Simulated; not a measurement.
# Relative stability

The two ends of one reaction step of C2H8BN, singlet (PBE0-D4/def2-TZVP).

A:

```xyz
12
angstrom
B 0.3992 -0.0319 0.9698
N -0.3948 0.9217 0.3377
C -0.9229 0.9222 -1.0056
C 0.9023 -1.3643 0.3101
H 1.9968 -1.4018 0.3446
H 0.7022 0.2200 2.1069
H -0.6525 1.7385 0.8681
H -0.6115 0.0189 -1.5271
H -0.5623 1.7825 -1.5785
H -2.0173 0.9508 -1.0067
H 0.5646 -2.2204 0.9047
H 0.5961 -1.5360 -0.7240
```

B:

| atom | x (Å) | y (Å) | z (Å) |
| --- | --- | --- | --- |
| B1 | 0.0970 | -0.5399 | 0.9185 |
| N2 | 0.2734 | 0.6958 | -0.0751 |
| C3 | -0.9295 | 0.9957 | -0.8748 |
| C4 | 0.9008 | -1.6787 | 0.6421 |
| H5 | 1.0528 | 0.4596 | -0.6847 |
| H6 | -0.7295 | -0.2982 | 1.7553 |
| H7 | 0.5482 | 1.5241 | 0.4475 |
| H8 | -1.1709 | 0.1121 | -1.4627 |
| H9 | -0.7694 | 1.8551 | -1.5288 |
| H10 | -1.7546 | 1.1947 | -0.1928 |
| H11 | 0.8645 | -2.5868 | 1.2353 |
| H12 | 1.6170 | -1.7335 | -0.1796 |

Basis: def2-TZVPP; cores frozen in the correlated methods. B3LYP uses VWN-RPA correlation.

Which structure is lower at CCSD(T), and by how much? (Judge from chemistry; the value comes from the calculation.)

The calculation gives: A, by 43.80 kcal/mol (electronic energy, against the other). By their contacts, A is C₂H₈BN ([CH3][BH][NH][CH3]) and B is C₂H₈BN ([CH2][BH][NH2][CH3]).

All methods give the same order:

```csv
method,E(B) − E(A) (kcal/mol)
SPW92,43.17
PBE-D4,43.78
BLYP-D4,43.99
r2SCAN-D4,45.04
B97M-V,45.82
PBE0-D4,45.42
B3LYP-D4,45.44
r2SCAN0-D4,46.07
BHLYP-D4,47.34
CAM-B3LYP-D4,46.49
wB97X-V,46.74
wB97M-V,45.09
B2PLYP,45.30
PBE-QIDH,46.00
RPA on PBE,43.57
HF,49.70
MP2,44.36
CCSD,44.95
CCSD(T),43.80
```

No T1 diagnostic of these runs exceeds 0.012.

Labels in which every atom is bracketed show which atoms are joined, not bond orders.

For scale, one of the runs: CCSD(T)/def2-TZVPP, 236 basis functions, launched by `dft run in.yaml --threads 4 --pin off --events-out ev --progress --plain --max-ram 9574MiB`. Time: 92 s of wall clock on 4 CPU threads of an Intel Xeon; the host was shared. Peak host memory: 4.5 GiB.
